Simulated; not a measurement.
The numbers below are computed, except where a source is named.
All-electron atom: Cm I in [Rn] 5f7 6d1 7s2 (the NIST ground configuration). Level of theory: Dirac Kohn-Sham, PBE, spin-unpolarised, spherical densities, finite nucleus; open shells fill j = l - 1/2 first; Fermi nuclear charge, rms radius 5.8153 fm (a radial shooting solver on a logarithmic mesh with Libxc functionals).

Spin-orbit splittings of the eigenvalues, e(l+1/2) - e(l-1/2), with zeta = 2 splitting/(2l+1) and mean radii in bohr:

shell,occ.,splitting (eV),zeta (eV),<r> j=l-1/2,<r> j=l+1/2
2p,6,4739,3159,0.04254,0.05333
3p,6,1104,736.0,0.1292,0.1486
3d,10,218.5,87.39,0.1278,0.1334
4p,6,294.0,196.0,0.2961,0.3337
4d,10,53.28,21.31,0.3287,0.3397
4f,14,14.39,4.110,0.3250,0.3303
5p,6,73.15,48.77,0.6354,0.7150
5d,10,10.92,4.370,0.7899,0.8176
5f,7,1.380,0.3942,1.222,1.265
6p,6,11.78,7.854,1.505,1.763
6d,1,0.5531,0.2212,3.086,3.384

Cost: the run behind this took 0.24 s of wall time on one thread (processor not recorded).
